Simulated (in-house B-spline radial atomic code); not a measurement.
# Np IV (Np3+): [Rn] (5f5/2)4

All numbers are computed (Dirac-Hartree-Fock, average of the jj configuration; Fermi nucleus of rms radius 5.74355 fm) with an all-electron radial atomic-structure program (B-spline basis), not measured.

Screening seen three ways: the hydrogenic charge with the same mean radius, Z_r = [3n² - l(l+1)]/(2<r>), the one with the same energy, Z_e = n√(-2ε), and Slater's rules. Values are occupation-weighted means over j. An effective charge above Z reflects the relativistic contraction of the inner shells.

| shell | electrons | ε (eV) | <r> (bohr) | Z_r | Z_e | Slater |
| --- | --- | --- | --- | --- | --- | --- |
| 1s | 2 | -119560 | 0.01344 | 111.61 | 93.74 | 92.70 |
| 2s | 2 | -22632 | 0.05559 | 107.93 | 81.57 | 88.85 |
| 2p | 6 | -19110 | 0.05189 | 96.35 | 74.96 | 88.85 |
| 3s | 2 | -5836.6 | 0.1447 | 93.31 | 62.14 | 81.75 |
| 3p | 6 | -4832.4 | 0.1483 | 84.29 | 56.54 | 81.75 |
| 3d | 10 | -3814.8 | 0.1366 | 76.87 | 50.23 | 71.85 |
| 4s | 2 | -1560.5 | 0.3143 | 76.36 | 42.84 | 65.25 |
| 4p | 6 | -1222.7 | 0.3362 | 68.42 | 37.92 | 65.25 |
| 4d | 10 | -838.84 | 0.351 | 59.83 | 31.41 | 53.85 |
| 4f | 14 | -454.11 | 0.3472 | 51.84 | 23.11 | 42.45 |
| 5s | 2 | -381.14 | 0.6578 | 57.01 | 26.46 | 35.35 |
| 5p | 6 | -272.05 | 0.7339 | 49.73 | 22.36 | 35.35 |
| 5d | 10 | -141.91 | 0.8662 | 39.83 | 16.15 | 21.85 |
| 6s | 2 | -82.668 | 1.46 | 36.99 | 14.79 | 11.85 |
| 6p | 6 | -53.047 | 1.745 | 30.37 | 11.85 | 11.85 |
| 5f | 4 | -33.845 | 1.313 | 24.00 | 7.89 | 13.95 |

The least bound orbital is 5f5/2 at -33.85 eV, while the most diffuse is 6p3/2 (<r> = 1.818 bohr against 1.313 bohr): energy order and size order differ.

For the 1s electron the small component carries 13.1 % of the norm, the zero-frequency Breit interaction raises the level by 530.7 eV, self-energy by 365.8 eV, and vacuum polarisation lowers it by 92.7 eV.

The density falls to 0.001 bohr⁻³ at 3.557 bohr; Σ<r²> = 51.526 bohr² gives, by the non-relativistic formula and without the paramagnetism of open shells, a Langevin diamagnetic susceptibility of -40.81×10⁻⁶ cm³/mol.

Cost: the calculation behind this took 1.5 s (wall time) on one thread (processor not recorded).
